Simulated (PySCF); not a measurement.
## Computed vibrations of [Ra(CH3)3]−

[Ra(CH3)3]− (singlet). PySCF 2.14.0, RKS PBE0, Ra CRENBL with ECP78, C def2-SVP, H def2-SVP; non-relativistic Hamiltonian with scalar-relativistic core potentials where named; density fitting; no spin-orbit coupling. Central differences of gradients.

```xyz
13

Ra    0.0000    0.0000    0.1175
C     2.8299   -0.0045   -0.5686
H     3.1009    0.7337   -1.3567
H     3.4979    0.2506    0.2879
H     3.2184   -0.9782   -0.9448
C    -1.4110    2.4530   -0.5686
H    -2.1859    2.3186   -1.3567
H    -1.9660    2.9040    0.2879
H    -0.7621    3.2763   -0.9448
C    -1.4188   -2.4485   -0.5686
H    -0.9150   -3.0524   -1.3567
H    -1.5319   -3.1546    0.2879
H    -2.4563   -2.2981   -0.9448
```

Run from Python with OMP_NUM_THREADS=2. Where DIIS fails, smearing, a level shift and second-order steps follow.
It took 2.3 min on 2 threads of Arm Neoverse V1, with other jobs on the host.

**Question.** What are the harmonic wavenumbers and infrared intensities?

**Answer.** Modes are labelled in C3; negative numbers are unstable modes, those under 60 cm⁻¹ near the noise; a finer grid moves soft modes by up to 10 cm⁻¹.
| cm⁻¹ | km/mol | symmetry |
| --- | --- | --- |
| 32 | 10.3 | a |
| 34 | 0.2 | e |
| 34 | 0.2 | e |
| 39 | 22.3 | a |
| 64 | 3.4 | e |
| 64 | 3.4 | e |
| 223 | 3.5 | a |
| 235 | 17.4 | e |
| 235 | 17.4 | e |
| 245 | 42.9 | a |
| 248 | 48.1 | e |
| 248 | 48.1 | e |
| 298 | 111.2 | a |
| 345 | 79.9 | e |
| 345 | 79.9 | e |
| 1048 | 9.7 | e |
| 1048 | 9.7 | e |
| 1049 | 10.4 | a |
| 1419 | 0.3 | a |
| 1420 | 1.6 | e |
| 1420 | 1.6 | e |
| 1423 | 3.2 | a |
| 1423 | 0.0 | e |
| 1423 | 0.0 | e |
| 2921 | 262.5 | e |
| 2921 | 262.5 | e |
| 2926 | 1.5 | a |
| 2998 | 14.8 | e |
| 2998 | 14.8 | e |
| 2999 | 305.8 | a |
| 3016 | 34.1 | a |
| 3017 | 130.5 | e |
| 3017 | 130.5 | e |

**Question.** Is this a minimum?

**Answer.** Yes, within the noise of the softest modes. Ideal gas at 298.15 K and 1 bar: S = 479.4 J/(mol K), Cp = 154.5 J/(mol K), H − H(0 K) = 34.6 kJ/mol (rigid rotor, harmonic modes, spin degeneracy alone; the modes under 60 cm⁻¹ make these uncertain).
